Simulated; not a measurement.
Ionisation ladder of seaborgium, from Sg V to Sg IX. Each ion is in the ground configuration listed by NIST, and IE = E(next ion) - E(this ion). All-electron calculation, Dirac Kohn-Sham, BLYP, spin-unpolarised, spherical densities, point nucleus; open shells fill j = l - 1/2 first. Program: a radial shooting solver on a logarithmic mesh with Libxc functionals.

| species | configuration | E (hartree) | IE, Delta-SCF (eV) | <r> HOMO (bohr) | IE, NIST (eV) | kind | error (eV) |
|---|---|---|---|---|---|---|---|
| Sg V | [Rn] 5f14 6d2 | -40826.8426 | 47.025 | 1.85 | 47.2 | semi-emp. | -0.175 |
| Sg VI | [Rn] 5f14 6d1 | -40825.1145 | 59.466 | 1.78 | 59.3 | semi-emp. | +0.166 |
| Sg VII | [Rn] 5f14 | -40822.9292 | 106.94 | 0.863 | 109 | theory | -2.1 |
| Sg VIII | [Rn] 5f13 | -40818.9992 | 129.07 | 0.845 | 122 | theory | +7.1 |
| Sg IX | [Rn] 5f12 | -40814.2558 | 152.12 | 1.31 | 152 | theory | +0.1 |

Reference values: NIST Atomic Spectra Database (exp. = measured, semi-emp. = semi-empirical, theory = theoretical value adopted there). The ionisation energy per charge of the ion left behind rises most, in proportion, at Sg VII ([Rn] 5f14), from 9.911 to 15.277 eV. Spin polarisation and multiplet splitting are left out, so open shells lie too high by an amount that depends on their filling.

Beside tabulated values, note that spin-unpolarised runs miss the spin-polarisation part of the exchange energy of open shells.

Run times: 6 timed runs behind this took 0.2 to 3 s of wall time each (median 0.21 s), on one thread (processor not recorded).
